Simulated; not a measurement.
Values are calculated unless marked as measured or tabulated.
Ionisation of the fermium ion Fm+, [Rn] 5f12 7s1, to Fm2+, [Rn] 5f12, under several functionals. Dirac Kohn-Sham, spin-unpolarised, spherical densities, finite nucleus; open shells fill j = l - 1/2 first; a radial shooting solver on a logarithmic mesh with Libxc functionals.

[
 {"functional": "LDA (Slater exchange, VWN5 correlation)", "E(Fm+) (hartree)": "-34864.1347", "Exc (hartree)": "-543.7818", "IE (eV)": "12.875", "-e(HOMO) (eV)": "9.869", "<r> HOMO (bohr)": "3.459", "IE error (eV)": "+0.475"},
 {"functional": "OLYP", "E(Fm+) (hartree)": "-34891.7330", "Exc (hartree)": "-571.8368", "IE (eV)": "12.425", "-e(HOMO) (eV)": "9.156", "<r> HOMO (bohr)": "3.572", "IE error (eV)": "+0.025"},
 {"functional": "exchange-only B88", "E(Fm+) (hartree)": "-34876.9003", "Exc (hartree)": "-556.6452", "IE (eV)": "12.013", "-e(HOMO) (eV)": "8.975", "<r> HOMO (bohr)": "3.554", "IE error (eV)": "-0.387"},
 {"functional": "PW91", "E(Fm+) (hartree)": "-34883.5882", "Exc (hartree)": "-563.4079", "IE (eV)": "12.660", "-e(HOMO) (eV)": "9.587", "<r> HOMO (bohr)": "3.499", "IE error (eV)": "+0.260"},
 {"functional": "PBEsol", "E(Fm+) (hartree)": "-34872.8287", "Exc (hartree)": "-552.5495", "IE (eV)": "12.523", "-e(HOMO) (eV)": "9.550", "<r> HOMO (bohr)": "3.484", "IE error (eV)": "+0.123"},
 {"functional": "XLYP", "E(Fm+) (hartree)": "-34883.9972", "Exc (hartree)": "-563.7983", "IE (eV)": "12.831", "-e(HOMO) (eV)": "9.661", "<r> HOMO (bohr)": "3.503", "IE error (eV)": "+0.431"},
 {"functional": "PBE", "E(Fm+) (hartree)": "-34880.9701", "Exc (hartree)": "-560.7645", "IE (eV)": "12.611", "-e(HOMO) (eV)": "9.556", "<r> HOMO (bohr)": "3.503", "IE error (eV)": "+0.211"},
 {"functional": "BP86", "E(Fm+) (hartree)": "-34884.1953", "Exc (hartree)": "-564.0138", "IE (eV)": "12.653", "-e(HOMO) (eV)": "9.746", "<r> HOMO (bohr)": "3.478", "IE error (eV)": "+0.253"}
]

NIST Atomic Spectra Database: 12.4 eV (semi-empirical). Closest: OLYP. The Delta-SCF values span 0.86 eV, the total energies 27.60 hartree. The highest occupied level is 7s1/2. Spin polarisation and multiplet splitting are left out, so open shells lie too high by an amount that depends on their filling.

Beside tabulated values, note that spin-unpolarised runs miss the spin-polarisation part of the exchange energy of open shells.

Timing: 16 timed runs behind this took 0.26 to 0.28 s of wall time each (median 0.27 s), on one thread (processor not recorded).
